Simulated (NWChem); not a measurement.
|  | SMILES | formula | geometry optimised at |
|---|---|---|---|
| A | N[SiH2][Si@H](F)Cl | Si2NH5ClF | B3LYP/6-31G* (spherical d) |
| B | [BeH][SH] | BeH2S | PBE0/def2-SVP |
| C | C/C=C/C#N | C4H5N | PBE0/def2-SVP |
| D | C1C=CB(O1)F | C3H4BFO | B3LYP/6-31G* (spherical d) |

Task: Rank by static isotropic polarisability, lowest first, as NWChem gives it at PBE/6-31+G*. Flexible species stand in one conformer each, which need not be the lowest.

Result: B (35.6 bohr³), D (48.8 bohr³), C (55.0 bohr³), A (75.0 bohr³)
